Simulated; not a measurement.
Coupled-cluster diagnostics for AlH2(NMe2) (C₂H₈AlN).

Geometry of the singlet (PBE0-D4/def2-SVP):

Cartesian coordinates in Å:
```
Al -1.2488 1.0211 0.9317
C 0.0513 -1.3913 0.1533
C 0.9132 0.6009 -0.8765
N -0.0525 0.0427 0.0379
H -1.2289 2.5908 0.6962
H -2.2372 0.2514 1.9069
H -0.1082 -1.8962 -0.8202
H -0.6970 -1.7853 0.8584
H 1.0504 -1.7049 0.5162
H 0.8065 1.6948 -0.9434
H 1.9535 0.3852 -0.5610
H 0.7977 0.1906 -1.8995
```

Correlated methods freeze 8 core orbitals. Another isomer (singlet) lies 1.54 eV lower at PBE0-D4/def2-TZVP; other spin states weren't run for this one.

Problem. Estimate the CCSD(T) correlation energy, the shares of MP2 and (T), T1 and the reference's ⟨S²⟩ for: charge 0, singlet, own geometry in def2-TZVP; and the rough time on 2 threads of Intel Xeon 6975P-C on a shared host.

Solution. 
```csv
state,basis,correlation (eV),MP2 share (%),(T) share (%),T1,⟨S²⟩ (pure),wall time
"charge 0, singlet, own geometry",def2-TZVP,-19.181,89.5,3.6,0.013,0.00 (0.00),19 s
```
Customary marks for T1 are 0.02 (closed shells), 0.045 (open shells) and about 0.05 (3d metals). T1 stays under 0.02 throughout.
